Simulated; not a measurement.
`C/C(F)=C/N` and `C/C(F)=[CH]\[ZnH]` differ in one atom or group (the configuration at the double bond changes too).

PBE0-D4/def2-TZVP geometries, multiplicity 1. Each molecule was computed in one conformer, which needn't be the lowest.

Scalar relativity is left out up to krypton.

```tsv
property	`C/C(F)=C/N`
HOMO energy (ωB97M-V/def2-TZVPP) / eV	-7.97
HOMO energy (B3LYP/def2-TZVPP) / eV	-5.57
size of the dipole moment (ωB97M-V/def2-TZVPP) / D	1.74
HOMO–LUMO gap (ωB97M-V/def2-TZVPP) / eV	10.51
HOMO energy (PBE/def2-TZVPP) / eV	-4.56
LUMO energy (ωB97M-V/def2-TZVPP) / eV	2.54
```

Problem. What does the change do to each property? (Estimate.)

Solution. The calculation gave: 
```csv
property,`C/C(F)=[CH]\[ZnH]`,shift
HOMO energy (ωB97M-V/def2-TZVPP) / eV,-9.44,-1.47
HOMO energy (B3LYP/def2-TZVPP) / eV,-7.02,-1.45
size of the dipole moment (ωB97M-V/def2-TZVPP) / D,1.09,-0.65
HOMO–LUMO gap (ωB97M-V/def2-TZVPP) / eV,10.16,-0.35
HOMO energy (PBE/def2-TZVPP) / eV,-6.08,-1.52
LUMO energy (ωB97M-V/def2-TZVPP) / eV,0.72,-1.82
```

With PBE0 the HOMO falls by 1.47 eV and the LUMO falls by 1.88 eV, so the gap narrows by about 0.41 eV. PBE moves the HOMO by -1.52 eV and ωB97M-V by -1.47 eV. Dipoles are sizes alone; their direction can turn.

B3LYP here is the variant with VWN-RPA as its local correlation; programs differ in this.

Positive LUMOs are unbound, so they and the gaps depend on the basis.

Wall-clock times of runs on species here (10 to 11 atoms): PBE0-D4/def2-TZVPP single point (2 runs), 2.2 to 4.1 s each; wB97M-V/def2-TZVPP single point (2 runs), 7.5 to 15 s each; PBE0-D4/def2-TZVP relaxation (2 runs), 23 to 33 s each. They ran on 4 threads of Arm Neoverse V1 or Intel Xeon Platinum 8259CL. The hosts were shared with other jobs. The program was a development build.
